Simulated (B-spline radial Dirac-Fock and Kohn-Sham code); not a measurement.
# Scattering functions of Pa⁶¹⁺

System: protactinium as Pa⁶¹⁺, configuration 1s2 2s2 2p6 3s2 3p6 3d10 4s2.

Input file task.json (cfg lists n, l and occupation; rrms is the nuclear radius in fm):

```json
{"items": [{
  "Z": 91,
  "q": 61,
  "cfg": [[1, 0, 2], [2, 0, 2], [2, 1, 6], [3, 0, 2], [3, 1, 6], [3, 2, 10], [4, 0, 2]],
  "A": 231,
  "rrms": 5.6995,
  "do": ["scatter"],
  "s": [0.0, 0.05, 0.1, 0.15, 0.2, 0.25, 0.3, 0.35, 0.4, 0.45, 0.5, 0.6, 0.7, 0.8, 0.9, 1.0, 1.1, 1.2, 1.4, 1.6, 1.8, 2.0, 2.5, 3.0, 3.5, 4.0, 5.0, 6.0],
  "pz": [0, 0.1, 0.14, 0.18, 0.25, 0.33, 0.45, 0.61, 0.83, 1.1, 1.5, 2.0, 2.8, 3.7, 5.1, 6.8, 9.3, 13.0, 17.0, 23.0, 31.0],
  "hv_scatter": [1000, 5000, 8047.8, 10000, 17479.3, 20000, 50000, 1000000]
}]}
```

Command: `python xray_run.py task.json out`

Model: configuration-average Dirac-Fock orbitals. Program: a radial atomic solver. f₀ is the Fourier transform of the spherical electron density, S the Waller-Hartree incoherent function, and s = sin θ/λ. The electron scattering factor follows from the Mott-Bethe formula f_e = 0.023934 Å⁻¹·(Z − f₀)/s².

| s (Å⁻¹) | f₀ | S | f_e (Å) |
| --- | --- | --- | --- |
| 0 | 30.000 | 0.000 | – |
| 0.05 | 29.988 | 0.013 | 584.102 |
| 0.1 | 29.953 | 0.054 | 146.110 |
| 0.15 | 29.895 | 0.121 | 65.000 |
| 0.2 | 29.813 | 0.213 | 36.611 |
| 0.25 | 29.709 | 0.330 | 23.471 |
| 0.3 | 29.582 | 0.471 | 16.333 |
| 0.35 | 29.434 | 0.633 | 12.029 |
| 0.4 | 29.264 | 0.816 | 9.235 |
| 0.45 | 29.074 | 1.017 | 7.319 |
| 0.5 | 28.865 | 1.236 | 5.949 |
| 0.6 | 28.390 | 1.715 | 4.163 |
| 0.7 | 27.847 | 2.239 | 3.085 |
| 0.8 | 27.243 | 2.794 | 2.384 |
| 0.9 | 26.588 | 3.367 | 1.903 |
| 1 | 25.889 | 3.949 | 1.558 |
| 1.1 | 25.155 | 4.533 | 1.302 |
| 1.2 | 24.395 | 5.115 | 1.107 |
| 1.4 | 22.825 | 6.260 | 0.833 |
| 1.6 | 21.234 | 7.380 | 0.652 |
| 1.8 | 19.666 | 8.477 | 0.527 |
| 2 | 18.154 | 9.549 | 0.436 |
| 2.5 | 14.737 | 12.064 | 0.292 |
| 3 | 11.928 | 14.257 | 0.210 |
| 3.5 | 9.730 | 16.138 | 0.159 |
| 4 | 8.085 | 17.781 | 0.124 |
| 5 | 6.083 | 20.487 | 0.081 |
| 6 | 5.079 | 22.515 | 0.057 |

f₀ starts at the number of electrons, 30, and has fallen to half at s ≈ 2.46 Å⁻¹. The sum of ⟨r²⟩ over the electrons is 0.6381 bohr². For an ion f_e diverges as s goes to zero, because of the net charge.

Values without a named source are computed, but for edge energies of neutral atoms, which are taken from tables.
